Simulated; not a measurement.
Ideal-gas functions of `C[AsH][SeH]` at 500 K and 1 bar, from a frequency run at PBE0-D4/def2-TZVP.

Molar mass 170.93 g/mol, point group C1 (symmetry number 1), electronic degeneracy 1, moments of inertia 53.34, 270.478, 312.755 u Å². Harmonic wavenumbers (cm⁻¹, unscaled): 127, 160, 178, 282, 581, 619, 677, 787, 849, 952, 1278, 1449, 1457, 2198, 2446, 3062, 3154, 3178.

Use S(trans) = R[1.5 ln M + 2.5 ln T − 1.1517]; rotational temperatures θ = 24.2544 K / I; S(rot) = R[ln(√π/σ · √(T³/θAθBθC)) + 1.5]; for each mode x = 1.438777 ν̃/T, S = R[x/(eˣ − 1) − ln(1 − e⁻ˣ)] and H = RT x/(eˣ − 1); 1 cm⁻¹ = 0.0119627 kJ/mol; R = 8.31446 J/(mol·K).

Q: By hand: the entropy, in J/(mol·K).

A: Translation 183.7. Rotation: θ = 0.4547, 0.0897, 0.0776 K, giving 118.7. Vibration, mode by mode: 16.73, 14.84, 13.97, 10.28, 4.95, 4.53, 3.97, 3.09, 2.69, 2.13, 1.01, 0.67, 0.66, 0.11, 0.06, 0.01, 0.01, 0.01, in all 79.7. Electronic 0.0. Sum 382.1 J/(mol·K).

Q: By hand: H − E and G − E in kJ/mol, counted from the electronic energy.

A: Zero-point energy ½ × 23434 × 0.0119627 = 140.2; thermal vibration 20.9; translation, rotation and pV give 4 RT = 16.6. H − E = 177.7 kJ/mol, and G − E = 177.7 − 500 × 382.1/1000 = -13.4 kJ/mol.

Vibration gives 21 % of the entropy, 16.7 J/(mol·K) of it from the mode under 150 cm⁻¹: soft modes count most, and the harmonic formula is weakest for them. The sum counts one conformer and one mirror image; others add a mixing term.

Wall-clock times of runs on this molecule (8 atoms): PBE0-D4/def2-TZVP relaxation, 25 s; PBE0-D4/def2-TZVP vibrational analysis, 78 s. They ran on 4 threads (processor not recorded). The program was a development build.
